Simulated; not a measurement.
Values are calculated unless marked as measured or tabulated.
Am III, 93 electrons, occupied as [Rn] 5f7. Level of theory: Dirac Kohn-Sham, exchange-only PBE, spin-unpolarised, spherical densities, point nucleus; open shells fill j = l - 1/2 first (a radial shooting solver on a logarithmic mesh with Libxc functionals).

Normalised radial functions P(r) = r R(r) (large component), r in bohr:

r,5d3/2,6s1/2
0.0007101,0.0000,0.0602
0.0009547,0.0001,0.0722
0.001284,0.0002,0.0858
0.001726,0.0003,0.1004
0.00232,0.0006,0.1149
0.003119,0.0011,0.1276
0.004194,0.0021,0.1353
0.005639,0.0042,0.1337
0.007581,0.0084,0.1168
0.01019,0.0168,0.0784
0.01359,0.0325,0.0168
0.01828,0.0625,-0.0675
0.02457,0.1158,-0.1537
0.03304,0.2021,-0.2019
0.04442,0.3231,-0.1605
0.05972,0.4533,-0.0046
0.08029,0.5177,0.2009
0.108,0.3969,0.2803
0.1451,0.0147,0.0771
0.1951,-0.4945,-0.2835
0.2623,-0.7308,-0.3625
0.3527,-0.3334,0.0737
0.4742,0.5374,0.5434
0.6376,1.2152,0.3407
0.8572,1.2119,-0.4413
1.152,0.7341,-0.9925
1.549,0.2822,-0.8991
2.083,0.0661,-0.4764
2.801,0.0085,-0.1521
3.766,0.0005,-0.0273
5.063,0.0000,-0.0023

5d3/2: eigenvalue -128.40 eV, 2 radial nodes at r = 0.146, 0.398 bohr, <r> = 0.810 bohr, 90 % of the charge inside 1.18 bohr. 6s1/2: eigenvalue -62.754 eV, 5 radial nodes at r = 0.0145, 0.0601, 0.155, 0.340, 0.733 bohr, <r> = 1.39 bohr, 90 % of the charge inside 1.98 bohr.

The run behind this took 0.21 s (wall time) on one thread (processor not recorded).
